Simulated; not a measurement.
Reactions of C4H6O2, SMILES `C=CCC(=O)O`.

Program: an electronic-structure code. Geometries: PBE0-D4/def2-TZVP. ΔE: electronic, gas phase. CCSD(T)/CBS is the MP2 limit (def2-TZVPP, def2-QZVPP) plus CCSD(T) − MP2 in def2-TZVPP, frozen cores. This one scheme is used for every species. One conformer a species, not always the lowest.

| reaction | CCSD(T)/CBS(def2) (kcal/mol) |
| --- | --- |
| `C=CCC(=O)O` + `C=CS` → `C=CCSC=C` + `O=CO` | 5.1 |
| `C=CCC(=O)O` + `C=CCN[SiH3]` → `C=CCN([SiH3])C=C` + `CC(=O)O` | ? |
| `C=CCC(=O)O` + CH₄ → `CCC(=O)O` + `C=C` | ? |
| `C=CCC(=O)O` + CH₃SH → `O=C(O)CS` + `C=CC` | 0.9 |
| `C=CCC(=O)O` + `CC=N` → `C/C=N/C(=O)O` + `C=CC` | -1.2 |
| `C=CCC(=O)O` + CH₃OH → `COCC(=O)O` + `C=C` | 12.7 |
| `C=CCC(=O)O` + `OB(O)Cl` → `C=COB(O)Cl` + `CC(=O)O` | 8.2 |
| `C=CCC(=O)O` + `BN[SiH3]` → `BN([SiH3])CC=C` + `O=CO` | 12.7 |

Q: Fill in the missing values. (An estimate is asked.)

A: Computed: `C=CCC(=O)O` + `C=CCN[SiH3]` → `C=CCN([SiH3])C=C` + `CC(=O)O`: -1.6 kcal/mol; `C=CCC(=O)O` + CH₄ → `CCC(=O)O` + `C=C`: +3.1 kcal/mol.

Largest T1 diagnostic: 0.016, for `O=CO`.

Wall-clock times of runs on species here: CCSD(T)/def2-QZVPP single point (6 runs), 4.8 s to 8 min each. They ran on 2 to 4 threads of various AMD EPYC and Intel Xeon processors (where recorded), plus one NVIDIA H100 GPU for one of the runs. Some shared hosts and GPUs; development build.
